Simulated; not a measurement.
Reactions of `CN=C(O)O`.

Computed with an electronic-structure code on PBE0-D4/def2-TZVP structures; ΔE is electronic, products minus reactants. CBS: MP2 limit from def2 TZ/QZ plus the TZ coupled-cluster correction, frozen cores. This one scheme is used for every species. Double bonds are as drawn, so ΔE can hold a change between cis and trans. DFT in def2-TZVPP. B3LYP here is the variant with VWN-RPA as its local correlation; programs differ in this. def2 core potentials past Kr. For Ge, I outer-core shells are correlated without core-valence functions, which leaves a few kJ/mol of doubt a bond. Scalar relativity is left out up to krypton. Each species was taken in one conformer, which may not be the lowest.

| reaction | B2PLYP (kJ/mol) | PBE0-D4 (kJ/mol) | B3LYP-D4 (kJ/mol) | CCSD(T)/CBS(def2) (kJ/mol) |
| --- | --- | --- | --- | --- |
| `CN=C(O)O` + `C=C(C)I` → `C/C=C(\C)I` + `N=C(O)O` | -32 | -34 | -32 | -34 |
| `CN=C(O)O` + `C[O][Ge]([OH])([O]C)[O]C` → `C[O][Ge]([O]C)([O]C)[O]C` + `N=C(O)O` | 29 | 30 | 25 | 29 |
| `CN=C(O)O` + `C=N` → `C=N/C(O)=N\C` + H₂O | -8 | -8 | -11 | -15 |
| `CN=C(O)O` → `C=NC(O)O` | 60 | 69 | 61 | 53 |

Largest T1 diagnostic: 0.014, for `C=N/C(O)=N\C`.

Wall times of runs on species here: PBE0-D4/def2-TZVP vibrational analysis (6 runs), 0.8 s to 3.1 min each. They ran on 2 to 4 threads of various AMD EPYC and Arm Neoverse processors (where recorded). Some shared hosts; development build.
